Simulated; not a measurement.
Reaction (redistribution): `O[SiH](O)[NH][GeH3]` + `BC(=C)O[SiH2]F` → `BC(=C)[O][GeH3]` + `O[SiH](O)N[SiH2]F`

Gas-phase electronic energies from the program, PBE0-D4/def2-TZVP geometries. CBS: MP2 limit from def2 TZ/QZ plus the TZ coupled-cluster correction, frozen cores. Functionals use def2-TZVPP. For Ge outer-core shells are correlated without core-valence functions, which leaves a few kJ/mol of doubt a bond. Scalar relativity is left out up to krypton. One conformer a species, not always the lowest.

**Question.** Is it downhill or uphill in electronic energy at CCSD(T)/CBS, and by how much? (Best estimate.)

**Answer.** Computed: Uphill: ΔE = +11.3 kJ/mol.

**Question.** What do these levels give: r2SCAN-D4, PBE0-D4, ωB97M-V, HF/def2-QZVPP, MP2/def2-QZVPP, MP2/CBS(def2)? (Estimate.)

**Answer.** Computed: r2SCAN-D4 7.5, PBE0-D4 8.3, ωB97M-V 8.7, HF/def2-QZVPP 19.9, MP2/def2-QZVPP 10.7, MP2/CBS(def2) 10.9 kJ/mol.

Largest T1 diagnostic among the species: 0.013.

In def2-TZVPP, CCSD(T) changes the Hartree–Fock value by −9.0 kJ/mol (the triples alone add −2.6 kJ/mol) and MP2 changes it by −9.4 kJ/mol. From PBE to PBE0 (25 % exact exchange), in def2-TZVPP and without D4, ΔE moves by +4.5 kJ/mol.

Wall-clock times of runs on species here: CCSD(T)/def2-TZVPP single point (4 runs), 8 s to 3.8 min each. They ran on 2 to 4 threads of various AMD EPYC, Arm Neoverse and Intel Xeon processors, plus one NVIDIA H100 GPU for 2 of the runs. Shared hosts and GPUs; development build.
